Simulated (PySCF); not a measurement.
Al(H)2(F)(AsH3) (AlAsFH₅), SMILES [AsH3].[F][AlH2] (of its parts, which are bonded in the computed structure), neutral, multiplicity 1.

Geometry optimised at B3LYP-D3(BJ)/def2-SVP.

Level of theory: PySCF 2.14.0 with B3LYP-D3(BJ)/def2-SVP.

Frequencies are harmonic and unscaled.

```tsv
mode	ν (cm⁻¹)	IR (km/mol)	Raman (Å⁴/amu)	depolarisation	moving atoms (share of kinetic energy)
1	64	3.5	0.0	–	F 64 %, H 17 %, As 12 %
2	81	0.1	0.0	–	H 91 %
3	177	16.4	0.8	0.21	Al 61 %, As 25 %, H 13 %
4	194	0.5	0.6	0.75	H 98 %
5	299	12.2	2.5	0.70	H 75 %, Al 9 %, F 9 %
6	449	1.8	10.2	0.75	H 93 %
7	570	96.2	9.0	0.75	H 81 %, Al 11 %
8	677	631.3	4.6	0.68	H 90 %
9	763	56.6	14.6	0.73	H 70 %, F 25 %
10	829	193.7	8.3	0.36	Al 37 %, F 35 %, H 28 %
11	922	23.6	25.5	0.63	H 95 %
12	1013	10.3	41.2	0.75	H 99 %
13	1015	12.1	39.9	0.74	H 99 %
14	1929	268.5	52.1	0.75	H 95 %
15	1929	85.3	223.2	0.07	H 98 %
16	2247	56.9	317.2	0.01	H 99 %
17	2267	44.6	169.4	0.68	H 99 %
18	2271	45.4	173.7	0.75	H 99 %
```
